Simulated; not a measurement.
Results of a calculation; reference values are marked as such.
Rn+, configuration [Xe] 4f14 5d10 6s1 6p5 7p1 (not the ground configuration). Code: a radial shooting solver on a logarithmic mesh with Libxc functionals. Model: scalar-relativistic Kohn-Sham, BLYP, spin-polarised, spherical densities, point nucleus; open shells are filled with parallel spins first (spin-orbit coupling, left out, can overturn this in heavy ions).

Normalised radial functions P(r) = r R(r), r in bohr:

```
   r/bohr * 5p down, o 6p up (the largest magnitude, 1.28, reaches the edge; | marks zero, & curves that meet)
 0.002163                             &
 0.003003                             &
 0.004168                             o*
 0.005786                             o*
 0.008032                             |o*
  0.01115                             |o *
  0.01548                             | o  *
  0.02166                             | o   *
  0.03007                             |  o   *
  0.04174                             | o    *
  0.05794                             |o*
  0.08044                        *  o |
   0.1117                   *     o   |
    0.155                      *    o |
   0.2152                             | o   *
   0.2987                             |    o         *
   0.4147                             |o   *
   0.5756            *         o      |
   0.7991  *                   o      |
    1.109          *                  |  o
     1.54                      *      |             o
    2.138                            *|               o
    2.968                             *          o
    4.119                             *   o
    5.719                             *o
    7.939                             &
    11.02                             &
     15.3                             &
```

5p down: eigenvalue -143.75 eV, 3 radial nodes at r = 0.0652, 0.187, 0.450 bohr, <r> = 0.869 bohr, 90 % of the charge inside 1.24 bohr. 6p up: eigenvalue -21.044 eV, 4 radial nodes at r = 0.0650, 0.186, 0.436, 1.03 bohr, <r> = 2.23 bohr, 90 % of the charge inside 3.23 bohr.

Timing: the calculation behind this took 0.38 s of wall time on one thread (processor not recorded).
